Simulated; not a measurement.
Species: Hg IV. Configuration: [Xe] 4f14 5d9.

Calculated with a radial shooting solver on a logarithmic mesh with Libxc functionals: non-relativistic Kohn-Sham, BLYP, spin-polarised, spherical densities, point nucleus; open shells are filled with parallel spins first (spin-orbit coupling, left out, can overturn this in heavy ions); relativity is left out, which matters for an element this heavy.

Energy parts (Ry):
part                       energy
total                 -36822.6936
kinetic                36815.2554
electron-nucleus      -87500.4445
Hartree                14559.9213
exchange-correlation    -697.4257

Orbitals (lengths in bohr, moments of r in powers of bohr; r(90%) holds 90 % of the orbital's charge):
\begin{tabular}{lrrrrrr}
orbital & occ. & eigenvalue (Ry) & <r^2> & <1/r> & <r^4> & r(90%) \\ \hline
1s up & 1 & -5516.792 & 0.0004784 & 79.45 & 5.766e-07 & 0.0336 \\
1s down & 1 & -5516.792 & 0.0004784 & 79.45 & 5.766e-07 & 0.0336 \\
2s up & 1 & -925.5807 & 0.007435 & 18.71 & 0.00009260 & 0.122 \\
2s down & 1 & -925.5734 & 0.007435 & 18.71 & 0.00009260 & 0.122 \\
2p up & 3 & -890.4796 & 0.005482 & 18.75 & 0.00005793 & 0.109 \\
2p down & 3 & -890.4740 & 0.005482 & 18.75 & 0.00005793 & 0.109 \\
3s up & 1 & -219.7509 & 0.04593 & 7.258 & 0.003136 & 0.293 \\
3s down & 1 & -219.7479 & 0.04593 & 7.258 & 0.003135 & 0.293 \\
3p up & 3 & -203.1440 & 0.04225 & 7.215 & 0.002768 & 0.285 \\
3p down & 3 & -203.1410 & 0.04225 & 7.215 & 0.002767 & 0.285 \\
3d up & 5 & -172.1418 & 0.03250 & 7.148 & 0.001836 & 0.258 \\
3d down & 5 & -172.1369 & 0.03250 & 7.148 & 0.001836 & 0.258 \\
4s up & 1 & -48.94335 & 0.2192 & 3.181 & 0.06899 & 0.631 \\
4s down & 1 & -48.93771 & 0.2192 & 3.181 & 0.06897 & 0.631 \\
4p up & 3 & -41.73816 & 0.2244 & 3.095 & 0.07412 & 0.643 \\
4p down & 3 & -41.73211 & 0.2244 & 3.094 & 0.07409 & 0.643 \\
4d up & 5 & -28.46952 & 0.2351 & 2.915 & 0.08700 & 0.672 \\
4d down & 5 & -28.46223 & 0.2350 & 2.915 & 0.08692 & 0.671 \\
4f up & 7 & -10.62075 & 0.2668 & 2.580 & 0.1408 & 0.750 \\
4f down & 7 & -10.61155 & 0.2664 & 2.581 & 0.1402 & 0.750 \\
5s up & 1 & -9.25382 & 1.113 & 1.334 & 1.790 & 1.42 \\
5s down & 1 & -9.20666 & 1.111 & 1.335 & 1.787 & 1.42 \\
5p up & 3 & -6.91583 & 1.306 & 1.225 & 2.546 & 1.55 \\
5p down & 3 & -6.86608 & 1.305 & 1.226 & 2.546 & 1.55 \\
5d up & 5 & -3.21166 & 2.170 & 0.9500 & 7.882 & 2.07 \\
5d down & 4 & -3.16169 & 2.183 & 0.9485 & 8.023 & 2.08 \\
6s up & 0 & -2.23684 & 6.770 & 0.5116 & 65.62 & 3.51 \\
6s down & 0 & -2.21597 & 6.846 & 0.5080 & 67.12 & 3.53 \\
6p up & 0 & -1.72716 & 8.962 & 0.4418 & 115.7 & 4.05 \\
6p down & 0 & -1.71277 & 9.069 & 0.4385 & 118.4 & 4.07 \\
\end{tabular}

The highest occupied level is 5d down at -43.017 eV. The electron density at the nucleus is 3.676e+05 e/bohr^3. Virial ratio -V/T = 2.00020. For comparison, the ionisation energy in NIST's Atomic Spectra Database is 48.6 eV (measured). In exact Kohn-Sham theory the highest level is minus the ionisation energy, but local and semilocal functionals leave it too shallow, through self-interaction and a potential that decays too fast; potentials with the right tail come closer. The spin density at the nucleus is -0.6842 e/bohr^3 (1s -0.0158, 2s -0.0867, 3s -0.0686, 4s 0.1013, 5s -0.6143). Spin moment in Bohr magnetons: 1.

Timing: the run behind this needed 0.26 s on one thread (processor not recorded).
